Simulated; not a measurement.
A set of 12 reactions (ligand exchange), with CCSD(T)/CBS values in kJ/mol:

```json
{"reaction": "`C[N]([GeH3])[SiH2]F` + `C1=CN1` → `[GeH3][N]1C=C1` + `CN[SiH2]F`", "ΔE": "23.6"}
{"reaction": "`C/C(Cl)=N\\[SiH3]` + `[CH3][Ga]([CH3])[OH]` → `[CH3][Ga]([CH3])[O][SiH3]` + `CC(=N)Cl`", "ΔE": "-74.3"}
{"reaction": "`C[S][Mg][F]` + CH₃OH → `C[O][Mg][F]` + CH₃SH", "ΔE": "-5.0"}
{"reaction": "`[NH2][Al]([SH])[CH2]F` + HCl → `[NH2][Al]([SH])[Cl]` + `CF`", "ΔE": "-185.4"}
{"reaction": "`CO[SiH2][SnH3]` + `C[SeH]` → `CO[SiH2][Se]C` + `[SnH4]`", "ΔE": "-49.6"}
{"reaction": "`B[Si](Cl)(Cl)Cl` + `CC(C)N` → `CC(C)N[Si](Cl)(Cl)Cl` + BH₃", "ΔE": "-88.0"}
{"reaction": "`OB([SiH3])Cl` + CH₃OH → `COB([SiH3])Cl` + H₂O", "ΔE": "-9.8"}
{"reaction": "`[NH2][Ga]([NH2])[Cl]` + H–F → `[NH2][Ga]([F])[Cl]` + NH₃", "ΔE": "-38.3"}
{"reaction": "`CO[SiH2][SnH3]` + `O[SiH2]S` → `CO[SiH2]S[SiH2]O` + `[SnH4]`", "ΔE": "-60.8"}
{"reaction": "`B[Si](O)(F)Cl` + NH₃ → `N[Si](O)(F)Cl` + BH₃", "ΔE": "-88.2"}
{"reaction": "`[NH2][Al]([SH])[CH2]F` + `O[SiH3]` → `[NH2][Al]([SH])[O][SiH3]` + `CF`", "ΔE": "-182.2"}
{"reaction": "`NC(F)[SiH2]Cl` + H₂S → `S[SiH2]Cl` + `NCF`", "ΔE": "-83.9"}
```

Gas-phase electronic energies from the program, PBE0-D4/def2-TZVP geometries. CCSD(T)/CBS adds triple-zeta CCSD(T) − MP2 to the extrapolated MP2 energy (def2 sets, frozen cores). This one scheme is used for every species. Functionals use def2-TZVPP. B3LYP here is the variant with VWN-RPA as its local correlation; programs differ in this. Elements past krypton have def2 core potentials. For Ga, Ge, Mg, Se, Sn outer-core shells are correlated without core-valence functions, which leaves a few kJ/mol of doubt a bond. Scalar relativity is left out up to krypton. Each species was taken in one conformer, which may not be the lowest.

Q: Give the mean, mean absolute and largest difference (level minus CCSD(T)/CBS, kJ/mol) for: r2SCAN-D4, PBE0-D4, B3LYP-D4, ωB97M-V, B2PLYP, r2SCAN, B3LYP, HF/def2-TZVPP, MP2/def2-TZVPP, SCS-MP2/def2-TZVPP, HF/def2-QZVPP, MP2/def2-QZVPP, SCS-MP2/def2-QZVPP, CCSD/CBS(def2). (An estimate is asked.)

A: Computed: 
```json
{"level": "r2SCAN-D4", "mean": "-0.7", "mean absolute": "3.9", "largest": "-14.5"}
{"level": "PBE0-D4", "mean": "3.3", "mean absolute": "5.4", "largest": "9.5"}
{"level": "B3LYP-D4", "mean": "-0.3", "mean absolute": "3.1", "largest": "-12.0"}
{"level": "ωB97M-V", "mean": "-0.7", "mean absolute": "4.4", "largest": "-11.0"}
{"level": "B2PLYP", "mean": "-1.2", "mean absolute": "3.0", "largest": "-14.0"}
{"level": "r2SCAN", "mean": "-0.3", "mean absolute": "4.4", "largest": "-15.5"}
{"level": "B3LYP", "mean": "1.9", "mean absolute": "6.7", "largest": "-17.8"}
{"level": "HF/def2-TZVPP", "mean": "-7.3", "mean absolute": "10.3", "largest": "-22.1"}
{"level": "MP2/def2-TZVPP", "mean": "-4.3", "mean absolute": "4.6", "largest": "-10.0"}
{"level": "SCS-MP2/def2-TZVPP", "mean": "-4.3", "mean absolute": "4.9", "largest": "-8.9"}
{"level": "HF/def2-QZVPP", "mean": "-7.9", "mean absolute": "10.7", "largest": "-23.3"}
{"level": "MP2/def2-QZVPP", "mean": "-4.1", "mean absolute": "4.4", "largest": "-10.3"}
{"level": "SCS-MP2/def2-QZVPP", "mean": "-4.1", "mean absolute": "4.4", "largest": "-7.4"}
{"level": "CCSD/CBS(def2)", "mean": "-0.4", "mean absolute": "1.7", "largest": "3.4"}
```

The largest T1 diagnostic in the set is 0.013, for `[SnH4]` (customary mark 0.02).

CCSD(T)/CBS is a level of theory with its own doubt, and the functionals carry their triple-zeta basis error, so these figures describe this set and don't rank the functionals.

Wall times of runs on species here (2 to 16 atoms): PBE0-D4/def2-TZVPP single point (41 runs), 0.15 to 11 s each on 2 to 4 threads, plus one NVIDIA H100 GPU for 5 of the runs; r2SCAN-D4/def2-TZVPP single point (41 runs), 0.45 to 16 s each on 2 to 4 threads, plus one NVIDIA H100 GPU for 5 of the runs; CCSD(T)/def2-QZVPP single point (10 runs), 0.75 to 87 s each on 2 to 4 threads, plus one NVIDIA H100 GPU for one of the runs; wB97M-V/def2-TZVPP single point (41 runs), 0.55 to 17 s each on 2 to 4 threads, plus one NVIDIA H100 GPU for 5 of the runs; MP2/def2-QZVPP single point (31 runs), 4.3 to 29 s each on 2 to 4 threads, plus one NVIDIA H100 GPU for 5 of the runs; PBE0-D4/def2-TZVP vibrational analysis (35 runs), 0.8 s to 3.2 min each on 2 to 4 threads, plus one NVIDIA H100 GPU for 3 of the runs. They ran on various AMD EPYC, Arm Neoverse and Intel Xeon processors (where recorded). Some hosts and some GPUs were shared, and the program was a development build.
